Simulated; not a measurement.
Correlation energies of CH$_{3}$AlClFO, SMILES `O[CH2][Al]([F])[Cl]` by basis set

```xyz
8

O     0.683    0.135    1.529
C    -0.189    0.648    0.529
Al   -0.071   -0.338   -1.161
F    -0.533    0.282   -2.611
Cl    0.643   -2.301   -1.106
H     0.582   -0.819    1.577
H    -1.228    0.707    0.889
H     0.112    1.686    0.354
```

Charge 0, multiplicity 1. The structure was optimised at the PBE0-D4/def2-TZVP level. It is one conformer, not always the lowest. Frozen core, restricted reference, the Gaussian-basis code of the program. CBS rows extrapolate triple and quadruple zeta; past MP2 they add the triple-zeta difference.

```csv
basis,HF (Eh),MP2 corr.,CCSD corr.,(T),CCSD(T) total
def2-SVP,-915.07797,-0.70017,-0.73536,?,?
def2-TZVPP,-915.59075,-0.92242,?,?,?
def2-QZVPP,?,-1.00416,–,–,–
CBS(def2),-915.62527,-1.06472,-1.09575,as TZ,-916.75520
```

Question: Fill in the withheld values. (Estimate.)

Answer: Computed: def2-SVP (T): -0.01514; def2-SVP CCSD(T) total: -915.82847; def2-TZVPP CCSD corr.: -0.95346; def2-TZVPP (T): -0.03418; def2-TZVPP CCSD(T) total: -916.57839; def2-QZVPP HF (Eh): -915.62109.

Wall times of runs on this molecule (8 atoms): PBE0-D4/def2-SVP single point, 1.7 s; CCSD(T)/def2-SVP single point, 5.5 s; PBE0-D4/def2-TZVP relaxation, 80 s; PBE0-D4/def2-TZVP vibrational analysis, 2.9 min. They ran on 2 threads of Arm Neoverse V1. The hosts were shared, and the program was a development build.
